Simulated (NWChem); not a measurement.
```json
[
 {"": "A", "SMILES": "C#CB(Cl)Cl", "formula": "C2HBCl2", "geometry optimised at": "PBE0/def2-SVP"},
 {"": "B", "SMILES": "[NH2][Pb][Cl]", "formula": "PbNH2Cl, singlet", "geometry optimised at": "PBE0/def2-SVP"},
 {"": "C", "SMILES": "[NH2][Al]([NH2])[CH]=C", "formula": "C2H7AlN2", "geometry optimised at": "PBE0/def2-SVP"},
 {"": "D", "SMILES": "B(O)(O)C[SiH3]", "formula": "CH7BO2Si", "geometry optimised at": "PBE-D3(BJ)/def2-SVP"}
]
```

Problem. Rank by dipole moment, lowest first, as NWChem gives it at RPBE/def2-SVP; def2 core potentials past Kr. Flexible species stand in one conformer each, which need not be the lowest.

Solution. C (0.99 D), A (1.42 D), D (2.37 D), B (3.73 D)
